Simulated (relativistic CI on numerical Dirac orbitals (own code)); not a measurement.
Mt97+: computed level list

Calculated at this level of theory: Dirac-Coulomb-Breit CI, KLI orbitals optimised for each configuration, a model potential for QED, unscaled Slater integrals (own radial code, finite nucleus).

CI space (outside the closed core [Ne]): 3s2, 3s 3p, 3p2, 3s 3d, 3d2, 3p 3d, 3p 4s, 3s 4s, 3d 4s, 3s 4p, 3s 4d, 3s 4f, 3s 5s, 3s 5p, 4s2, 3s 5d. Levels of other configurations are missing.

```csv
No.,Configuration,Term,J,E (eV),%,Landé g,jj configuration (%)
1,3s2,1S,0,0.0,99,,closed (99)
2,3s 3p,3P°,0,264.3,100,,3s 3p1/2 (100)
3,3s 3p,3P°,1,292.5,68,1.291,3s 3p1/2 (100)
4,3p2,3P,0,625.5,67,,3p1/2^2 (99)
5,3s 3p,3P°,2,2883.6,100,1.463,3s 3p3/2 (100)
6,3s 3p,1P°,1,2944.5,68,1.130,3s 3p3/2 (100)
7,3p2,1D,2,3200.6,41,1.099,3p1/2 3p3/2 (61)
8,3p2,3P,1,3216.8,97,1.445,3p1/2 3p3/2 (97)
9,3s 3d,3D,1,3231.7,97,0.495,3s 3d3/2 (97)
10,3s 3d,3D,2,3271.1,43,1.100,3s 3d3/2 (61)
11,3p 3d,3F°,2,3511.1,75,0.728,3p1/2 3d3/2 (100)
12,3p 3d,3D°,1,3577.4,51,0.802,3p1/2 3d3/2 (100)
13,3s 3d,3D,3,3720.3,100,1.300,3s 3d5/2 (100)
14,3s 3d,1D,2,3748.4,64,1.033,3s 3d5/2 (99)
15,3p 3d,3P°,2,4037.2,48,1.261,3p1/2 3d5/2 (100)
16,3p 3d,3F°,3,4043.8,46,1.078,3p1/2 3d5/2 (100)
17,3p2,3P,2,5846.9,66,1.298,3p3/2^2 (100)
18,3p2,1S,0,5880.2,67,,3p3/2^2 (100)
19,3p 3d,3D°,2,6158.1,53,1.027,3p3/2 3d3/2 (100)
20,3p 3d,3F°,3,6172.8,52,1.040,3p3/2 3d3/2 (100)
21,3p 3d,3P°,1,6174.7,55,1.046,3p3/2 3d3/2 (100)
22,3p 3d,3P°,0,6175.4,100,,3p3/2 3d3/2 (100)
23,3d2,3F,2,6488.0,69,0.758,3d3/2^2 (100)
24,3d2,3P,0,6534.6,63,,3d3/2^2 (100)
25,3p 3d,3F°,4,6629.0,100,1.218,3p3/2 3d5/2 (100)
26,3p 3d,1D°,2,6647.7,45,1.189,3p3/2 3d5/2 (100)
27,3p 3d,3D°,3,6675.2,69,1.199,3p3/2 3d5/2 (100)
28,3p 3d,1P°,1,6697.0,61,1.060,3p3/2 3d5/2 (100)
29,3d2,3F,3,6970.7,100,1.052,3d3/2 3d5/2 (100)
30,3d2,3P,2,6989.4,50,1.139,3d3/2 3d5/2 (100)
31,3d2,1G,4,6993.3,78,1.024,3d3/2 3d5/2 (100)
32,3d2,3P,1,7000.7,100,1.472,3d3/2 3d5/2 (100)
33,3d2,3F,4,7467.0,78,1.164,3d5/2^2 (100)
34,3d2,1D,2,7485.4,48,1.174,3d5/2^2 (100)
35,3d2,1S,0,7529.8,63,,3d5/2^2 (100)
36,3s 4s,3S,1,8729.0,100,1.964,3s 4s (100)
37,3s 4s,1S,0,8758.4,100,,3s 4s (100)
38,3s 4p,3P°,0,8864.4,100,,3s 4p1/2 (100)
39,3s 4p,3P°,1,8866.0,67,1.296,3s 4p1/2 (100)
40,3p 4s,3P°,0,9039.4,100,,3p1/2 4s (100)
41,3p 4s,3P°,1,9041.6,67,1.296,3p1/2 4s (100)
42,3s 4p,3P°,2,9923.8,100,1.474,3s 4p3/2 (100)
43,3s 4p,1P°,1,9932.1,67,1.155,3s 4p3/2 (100)
44,3s 4d,3D,1,10051.1,100,0.488,3s 4d3/2 (100)
45,3s 4d,3D,2,10051.9,61,1.075,3s 4d3/2 (100)
```

Energies count from the lowest computed level; ° marks odd parity. Filled j subshells are mostly left out of the jj labels.

The mean weight of the leading LS term, summed over parents, in these 45 levels is 74 %, and that of the leading jj configuration (from the same eigenvectors) 98 %, so jj coupling describes them better and the LS labels are nominal.

At this charge energies of transitions that change n are usually good to better than 1 %, and those within a shell (Δn = 0) to a few per cent.

LS names give the leading component of a level, which can be under half, so a name can repeat, a term be missing and a line seem to break the LS rules.

The calculation behind this needed 1.3 s (wall time) on one thread (processor not recorded).
